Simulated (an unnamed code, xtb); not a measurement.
One start relaxed at several levels (xtb for GFN2-xTB, else the unnamed code in def2-TZVP; the unnamed code runs restricted): C2H4OSi2, drawn as C=[SiH]OC#[SiH].

```xyz
9

C      0.4056     1.1833    -0.9993
O      1.3793     0.2853    -0.6640
Si     1.0337    -1.0348     0.4156
C     -0.4941    -1.2294     1.0622
Si    -0.6981     2.2025    -1.3803
H      2.0970    -1.9891     0.7625
H     -1.2827    -0.5327     0.8131
H     -0.6952    -2.0542     1.7319
H     -1.7455     3.1692    -1.7415
```
Charge 0, spin multiplicity 1.

Bonds are judged by distance (1.2 times the sum of covalent radii, 1.32 for bridging hydrogen, 1.5 where pieces are held stiffly; atoms across a flat four-ring of two O, N, S or halogen bridges, and doubly bridged s-block atoms, are not joined).

| level | first stationary point | lowering from it (kcal/mol) | final structure | point group | C–O bonds (Å) | C–Si bonds (Å) | O–Si bonds (Å) | lowest mode (cm⁻¹) | rough cost (core-s, shared machine) |
|---|---|---|---|---|---|---|---|---|---|
| GFN2-xTB | minimum | 0.0 | same bonds | Cs | 1.348 | 1.713 to 1.752 | 1.611 | 37 | - |
| PBE | minimum | 0.0 | lost Si–H; formed C–H, C–Si (bonds: 3 C–H, 1 C–O, 3 C–Si, 1 H–Si, 1 O–Si) | C1 | 1.344 | 1.865 to 1.925 | 1.705 | 196 | 500 |
| PBE0 | minimum | 0.0 | lost Si–H; formed C–H, C–Si (bonds: 3 C–H, 1 C–O, 3 C–Si, 1 H–Si, 1 O–Si) | C1 | (withheld) | (withheld) | (withheld) | (withheld) | 1000 |

Task: Estimate the withheld PBE0 entries.

Result: 
- PBE0, C–O bonds (Å): 1.326
- PBE0, C–Si bonds (Å): 1.854 to 1.908
- PBE0, O–Si bonds (Å): 1.680
- PBE0, lowest mode (cm⁻¹): 199

GFN2-xTB: Another start of this set ends 101.4 kcal/mol lower at this level (bonds 1 C–C, 2 C–H, 2 C–Si, 2 H–Si, 2 O–Si; Cs).
PBE: Another start of this set ends 63.5 kcal/mol lower at this level (bonds 1 C–C, 2 C–H, 2 C–Si, 2 H–Si, 2 O–Si; Cs).
PBE, PBE0: The run left the plane of its flat start without a push: numerical noise or an electronic solution of lower symmetry broke it.
PBE0: Another start of this set ends 74.1 kcal/mol lower at this level (bonds 1 C–C, 2 C–H, 2 C–Si, 2 H–Si, 2 O–Si; Cs).
